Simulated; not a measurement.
Problem. Coherent X-ray form factor from a spherical all-electron density. Method: Dirac Kohn-Sham, BLYP, spin-unpolarised, spherical densities, point nucleus; computed with a radial shooting solver on a logarithmic mesh with Libxc functionals.

sin(theta)/lambda (1/angstrom)  f0 (electrons)
0.05                                    88.057
0.1                                     85.433
0.15                                    81.639
0.2                                     77.282
0.25                                    72.858
0.3                                     68.672
0.4                                     61.392
0.5                                     55.388
0.6                                     50.258
0.8                                     41.866
1                                       35.449
1.25                                    29.262
1.5                                     24.363
2                                       17.736

The species is in the configuration that NIST lists as its ground one. Which atom or ion scatters so?

Solution. The uranium ion U3+, [Rn] 5f3. Extrapolating in s^2 from the first two rows gives f0(0) = 88.9, near the electron count 89; among species with that count, the fall with angle is slower the higher Z, and the table is that of Z = 92; from so few rows the species is fixed only to a neighbour or two.

Time and hardware: the calculation behind this took 0.28 s of wall time on one thread (processor not recorded).
